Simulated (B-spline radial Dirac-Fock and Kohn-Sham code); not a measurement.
**Magnetic form factor of the 5f shell of No**

System: the free nobelium atom, [Rn] 5f12 6d2 7s2 (an excited configuration).

Level of theory: Dirac-Fock orbitals of the configuration average with a finite nucleus; a radial atomic solver. ⟨j_K⟩ is the integral of the 5f radial density with the spherical Bessel function j_K(4πsr), s = sin θ/λ.

| s (Å⁻¹) | ⟨j0⟩ | ⟨j2⟩ | ⟨j4⟩ | ⟨j6⟩ |
| --- | --- | --- | --- | --- |
| 0 | 1.0000 | 0.0000 | 0.0000 | 0.0000 |
| 0.05 | 0.9791 | 0.0083 | 0.0000 | 0.0000 |
| 0.1 | 0.9195 | 0.0315 | 0.0005 | 0.0000 |
| 0.15 | 0.8291 | 0.0652 | 0.0023 | 0.0001 |
| 0.2 | 0.7189 | 0.1035 | 0.0062 | 0.0003 |
| 0.25 | 0.6001 | 0.1408 | 0.0129 | 0.0009 |
| 0.3 | 0.4823 | 0.1728 | 0.0224 | 0.0022 |
| 0.35 | 0.3726 | 0.1969 | 0.0340 | 0.0044 |
| 0.4 | 0.2755 | 0.2118 | 0.0469 | 0.0075 |
| 0.45 | 0.1935 | 0.2177 | 0.0602 | 0.0116 |
| 0.5 | 0.1269 | 0.2156 | 0.0730 | 0.0166 |
| 0.6 | 0.0365 | 0.1931 | 0.0943 | 0.0283 |
| 0.7 | -0.0081 | 0.1564 | 0.1071 | 0.0408 |
| 0.8 | -0.0224 | 0.1160 | 0.1108 | 0.0522 |
| 0.9 | -0.0194 | 0.0786 | 0.1067 | 0.0611 |
| 1 | -0.0086 | 0.0479 | 0.0968 | 0.0667 |
| 1.1 | 0.0040 | 0.0250 | 0.0834 | 0.0691 |
| 1.2 | 0.0150 | 0.0096 | 0.0686 | 0.0684 |
| 1.4 | 0.0278 | -0.0038 | 0.0405 | 0.0601 |
| 1.6 | 0.0289 | -0.0033 | 0.0192 | 0.0468 |

Radial moments of the shell: ⟨r²⟩ = 1.148, ⟨r⁴⟩ = 2.597, ⟨r⁶⟩ = 11.37 in powers of bohr.

Values without a named source are computed, but for edge energies of neutral atoms, which are taken from tables.
